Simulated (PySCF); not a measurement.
Family: inverted singlet-triplet and singlet-fission chromophores. Isolated molecules, 0 K electronic values unless said otherwise. Each species was relaxed from one start; no search for lower structures was made at this level. Strings in code marks are SMILES.

Calculation: PBE-D3(BJ)/def2-SVP (PySCF). Excitations are Tamm–Dancoff values on a coarser integration grid. They lack double excitations, on which singlet–triplet inversion largely rests, so a small positive S1–T1 gap here doesn't rule out an inverted one. The basis has no diffuse functions, so Rydberg states are missing or too high.

```tsv
species	HOMO–LUMO gap (eV)	S1–T1 gap (TDA) (eV)	dipole moment (D)
pentalene `C1=CC2=CC=CC2=C1`	…	0.71	0.00
azulene `c1ccc2cccc-2cc1`	…	0.45	…
calicene `C1=CC(=C2C=C2)C=C1`	2.11	0.02	4.51
sesquifulvalene `C1=CC=CC(=C2C=CC=C2)C=C1`	1.49	0.09	3.65
```

Q: Some entries are withheld; supply them.

A: 
- pentalene `C1=CC2=CC=CC2=C1`, HOMO–LUMO gap (eV): 1.04
- azulene `c1ccc2cccc-2cc1`, HOMO–LUMO gap (eV): 2.06
- azulene `c1ccc2cccc-2cc1`, dipole moment (D): 0.95
